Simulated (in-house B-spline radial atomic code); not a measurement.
The outermost shell (largest non-relativistic mean radius) with and without relativity; Dirac values are averaged over j. Computed with an all-electron radial atomic-structure program (B-spline basis): non-relativistic Hartree-Fock and Dirac-Hartree-Fock, averages of the configuration (point nuclei without relativity, finite nuclei with it).

For ions that NIST doesn't list, the configuration is carried over from the isoelectronic series.

```tsv
ion	configuration	outermost shell	radius non-relativistic (bohr)	radius Dirac (bohr)	radius change (%)	level non-relativistic (eV)	level Dirac (eV)	spin-orbit splitting (eV)
Si3+	[Ne] 3s1	3s	1.8702	1.8661	-0.21648	-44.666	-44.759	-
Rb3+	[Ar] 3d10 4s2 4p4	4p	1.5908	1.5824	-0.52878	-52.944	-53.098	1.099
Tc3+	[Kr] 4d4	4d	1.5015	1.5144	0.85594	-42.085	-41.534	0.32498
Sn3+	[Kr] 4d10 5s1	5s	2.2551	2.177	-3.4654	-37.954	-39.426	-
Tm3+	[Xe] 4f12	?	?	?	?	?	?	?
Os3+	[Xe] 4f14 5d5	?	?	?	?	?	?	?
Cf3+	[Rn] 5f9	6p	1.7065	1.5882	-6.9278	-53.903	-59.153	15.262
Mt3+	[Rn] 5f14 6d5 7s1	7s	2.9019	2.3566	-18.791	-29.689	-37.823	-
Rg3+	[Rn] 5f14 6d6 7s2	7s	2.7245	2.1999	-19.255	-31.974	-41.191	-
```

(1) Fill in the row of Tm3+.

(2) Fill in the row of Os3+.

Answers

(1) outermost shell: 5p; radius non-relativistic (bohr): 1.4707; radius Dirac (bohr): 1.4217; radius change (%): -3.3331; level non-relativistic (eV): -61.007; level Dirac (eV): -63.227; spin-orbit splitting (eV): 6.5913.

(2) outermost shell: 5d; radius non-relativistic (bohr): 1.5757; radius Dirac (bohr): 1.6001; radius change (%): 1.5476; level non-relativistic (eV): -42.185; level Dirac (eV): -40.901; spin-orbit splitting (eV): 1.195.

Cost: 18 timed runs behind this took 0.04 to 2 s of wall time each (median 0.47 s), on one thread (processor not recorded).
